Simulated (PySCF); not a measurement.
Isomers of C6H13B. Method used: PBE0-D3(BJ)/def2-SVP geometry optimisation, gas phase in PySCF 2.14.0. One conformer each; no zero-point energy, no entropy. No frequencies were run at this level. Point groups hold within 0.08 Å.

Question: Rank from lowest to highest electronic energy at this level (kJ/mol).
A. `[CH2:1]=[C:2]([CH3:3])[CH2:4][B:5]([CH3:6])[CH3:7]` with C1–C2–C4–B5 96°, C2–C4–B5–C6 -14°
B. BEt2(vinyl) (`C=CB(CC)CC`)

Answer: A (0.0), B (35.6).

```
      SMILES      E (Eh)  E rel (kJ/mol)  dipole (D)  point group     A, B, C (MHz)
C=C(C)CB(C)C  -260.80838             0.0        0.71           C1  4025, 1454, 1397
  C=CB(CC)CC  -260.79481            35.6        0.41           C1  2580, 1989, 1278
```

Question: How do the relative energies change in single points at PBE0/pcSseg-1 (no added dispersion term) on the same geometries?

Answer: 
| SMILES | PBE0-D3(BJ)/def2-SVP (kJ/mol) | PBE0/pcSseg-1 (kJ/mol) | shift |
| --- | --- | --- | --- |
| C=C(C)CB(C)C | 0.0 | 0.0 | 0.0 |
| C=CB(CC)CC | 35.6 | 34.8 | -0.8 |

Each column counts from its own lowest isomer. The order is unchanged; the largest shift is 0.8 kJ/mol.

Question: As an exercise, what shares would exp(−E/RT) give at 2000 K from these electronic energies alone (no entropy, no degeneracies)?

Answer: RT = 16.629 kJ/mol: C=C(C)CB(C)C 89.5 %, C=CB(CC)CC 10.5 %.

Wall time of the runs with 20 atoms in the input: PBE0/pcSseg-1 NMR shielding (2 runs), 32 to 37 s each; PBE0-D3(BJ)/def2-SVP geometry optimisation (2 runs), 91 s to 2.8 min each. They ran on one thread of Arm Neoverse V1 (where recorded). Each time covers all that its run computed. Some hosts were shared, so the times are rough.
